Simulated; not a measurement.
Reactions of `CCO[SiH2]OC`.

Gas-phase electronic energies from the program, PBE0-D4/def2-TZVP geometries. CCSD(T)/CBS is the MP2 limit (def2-TZVPP, def2-QZVPP) plus CCSD(T) − MP2 in def2-TZVPP, frozen cores. This one scheme is used for every species. Triplets are unrestricted, without spin–orbit coupling. For As, Ge outer-core shells are correlated without core-valence functions, which leaves a few kJ/mol of doubt a bond. Scalar relativity is left out up to krypton. One conformer a species, not always the lowest.

Question: Order these by ΔE at CCSD(T)/CBS, lowest first. (Best estimate.)
A. `CCO[SiH2]OC` + NH₃ → `CO[SiH2]N` + `CCO`
B. `CCO[SiH2]OC` + `F[SiH](F)[S][GeH3]` → `CO[SiH2]S[SiH](F)F` + `CC[O][GeH3]`
C. `CCO[SiH2]OC` → `CCO[SiH3]` + `C=O`
D. `CCO[SiH2]OC` + H₂ → `CO[SiH2]OC` + CH₄
E. `CCO[SiH2]OC` + `C[SiH2]N[SiH2]F` → `CO[SiH2]N[SiH2]F` + `CCO[SiH2]C`
F. `CCO[SiH2]OC` + `[SiH3]C[AsH2]` → `C[AsH]C[SiH3]` + `CO[SiH2]OC`
G. `CCO[SiH2]OC` + BH₃ → `B[SiH2]OCC` + CH₃OH
H. `CCO[SiH2]OC` → `CO[SiH2]OC` + `[CH2]` (triplet)

Answer: D (-12.9 kcal/mol), F (-0.2 kcal/mol), E (+1.7 kcal/mol), A (+11.9 kcal/mol), B (+17.0 kcal/mol), G (+32.4 kcal/mol), C (+52.8 kcal/mol), H (+107.3 kcal/mol).

Largest T1 diagnostic: 0.015, for `C=O`.

Wall times of runs on species here: PBE0-D4/def2-TZVP vibrational analysis (15 runs), 0.15 s to 3.8 min each. They ran on 2 to 4 threads of various AMD EPYC, Arm Neoverse and Intel Xeon processors (where recorded), plus one NVIDIA H100 GPU for one of the runs. Some shared hosts and GPUs; development build.
